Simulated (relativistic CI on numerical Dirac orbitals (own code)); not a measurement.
Input to a radial Dirac CI calculation:

```
atom Cf  Z=98  charge=96  electrons=2
nucleus A=251  rms_radius_fm=5.8435
hamiltonian dirac-coulomb  breit=on  qed=on  c_scale=1
orbitals kli  potential=per-configuration
slater_scale 0.85
correlation none
mixing on
configurations
  1s2
  1s 2p
  1p 2p
  1s 1p
end
```

How did the run end?

The self-consistent field of one configuration failed: SCF of 1p 2p ended with code -1.
